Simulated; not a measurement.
A made-up structure of CH$_{3}$F$_{2}$Si (charge -1), singlet:

```xyz
7
angstrom
F -2.0273 0.7748 -0.2475
C -0.6651 0.6211 -0.6146
Si 0.4769 -0.2789 0.3691
F 0.5337 -1.9354 0.5669
H -0.5667 0.7369 -1.6938
H 0.4124 0.0895 1.8256
H -0.1962 0.9696 0.2698
```

It is relaxed with PBE-D4/def2-SVPD and then PBE0-D4/def2-TZVPD. Atoms count as bonded within 1.22 times the sum of their covalent radii (H–H: 0.88 Å). The end point is not checked to be a true minimum.

Does its bonding change? (A judgement: the text doesn't fix the answer.)

The calculation gives: Yes. Formed: none; broken: Si3–H7.

Where it ends: The first stage lowers the energy by 3.17 eV in 11 steps. It ends as CH₃F₂Si ([F][CH2][SiH][F]), total charge -1:
F1  (-1.917, 0.548, -0.029)
C2  (-0.547, 0.665, -0.413)
Si3  (0.806, -0.349, 0.527)
F4  (0.262, -1.925, 0.263)
H5  (-0.526, 0.437, -1.488)
H6  (0.178, -0.128, 1.921)
H7  (-0.288, 1.729, -0.305)
(Å)

Labels in which every atom is bracketed show which atoms are joined, not bond orders.

For scale, one of the runs: PBE0-D4/def2-TZVPD relaxation, 187 basis functions, launched by `dft run in.yaml --threads 2 --pin off --events-out ev --progress --plain --max-ram 4352MiB`. Hardware: 2 CPU threads of an Arm Neoverse V2, shared host. Wall time about 26 s.
